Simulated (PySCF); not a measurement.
C5H9BCl2S.
Z-matrix (Å and degrees, PBE0-D3(BJ)/def2-SVP geometry), rows numbered from 1:
```
Cl
B   1  1.7489
Cl  2  1.7486  1  118.31
C   2  1.5714  1  121.29  3   179.36
C   4  1.5263  2  116.10  1    24.71
C   5  1.5250  4  113.04  2   179.92
C   6  1.5252  5  113.47  4    59.60
C   7  1.5198  6  112.78  5   -58.65
S   8  1.8154  7  112.88  6    60.48
H   4  1.1055  2  107.78  1   149.02
H   5  1.1037  4  108.91  2    57.97
H   5  1.1024  4  108.71  2   -57.67
H   6  1.1017  5  109.24  4  -178.01
H   6  1.1056  5  109.19  4   -62.38
H   7  1.1032  6  109.70  5    62.84
H   7  1.1035  6  109.63  5   179.94
H   8  1.1037  7  111.05  6   -61.92
H   8  1.1008  7  111.50  6   178.32
```

Computed with PySCF at PBE0/pcSseg-1, non-relativistic, on one gas-phase PBE0-D3(BJ)/def2-SVP geometry that isn't relaxed in the solvent. The solvent is an IEF-PCM continuum (cavity from Bondi-type radii × 1.2). Only the electrostatic response of the medium enters.

```csv
run,E − E(gas) (kcal/mol),HOMO (eV),HOMO–LUMO gap (eV),dipole (D)
gas,0.00,-6.60,5.02,3.06
P,-3.74,-6.64,5.06,4.09
Q,-2.64,-6.61,5.04,3.78
```

Question: The runs were made in acetonitrile and chloroform. Which run belongs to which solvent?

Answer: P = acetonitrile, Q = chloroform. The dielectric constants are 4.711 (chloroform), 35.69 (acetonitrile), and the energy falls further as ε rises. In this model the ground state sees the solvent through ε alone.

Question: How constant is the ratio of the lowering to (ε − 1)/(2ε + 1)?

Answer: 
```json
{"solvent": "chloroform", "(ε − 1)/(2ε + 1)": "0.356", "E − E(gas) (kcal/mol)": "-2.64", "ratio (kcal/mol)": "-7.4", "polarisation term (kcal/mol)": "-2.99"}
{"solvent": "acetonitrile", "(ε − 1)/(2ε + 1)": "0.479", "E − E(gas) (kcal/mol)": "-3.74", "ratio (kcal/mol)": "-7.8", "polarisation term (kcal/mol)": "-4.49"}
```

The ratio changes by +5.4 % in size from chloroform to acetonitrile. The polarisation term is half the interaction of the solute with the induced surface charges.

Timing: 3 timed runs behind this (PBE0/pcSseg-1 NMR shielding; inputs of 18 atoms) took 41 to 54 s of wall time each, on one thread of Arm Neoverse V1. The hosts were shared with other jobs.
